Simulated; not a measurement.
Computed with an electronic-structure code.

A structure relaxed at PBE0-D4/def2-TZVP, charge 0, multiplicity 1:

```xyz
10

C    -1.478    0.010   -0.483
Si    0.279   -0.627   -0.604
Ga    1.703    0.413    1.033
Br    0.608    1.961    2.367
H    -1.506    1.090   -0.642
H    -2.116   -0.468   -1.229
H    -1.891   -0.190    0.507
H     0.330   -2.103   -0.394
H     0.854   -0.360   -1.955
H     3.219    0.274    1.399
```

**Question.** Give its formula and SMILES.

**Answer.** CH6BrGaSi, `C[SiH2][GaH][Br]`.

**Question.** Point group (tolerance 0.08 Å, 0.16 Å for H)?

**Answer.** Cs.

**Question.** Summarise the bond lengths by kind.

**Answer.** 1 × C–Si 1.872 Å; 3 × C–H 1.092 Å; 1 × Ga–Si 2.406 Å; 2 × H–Si 1.492 Å; 1 × Br–Ga 2.318 Å; 1 × Ga–H 1.566 Å.

Wall times of runs on this molecule (10 atoms): PBE0-D4/def2-TZVP relaxation, 1.7 min; PBE0-D4/def2-TZVP vibrational analysis, 3.1 min. They ran on 4 threads of AMD EPYC 7B13. The hosts were shared with other jobs. The program was a development build.
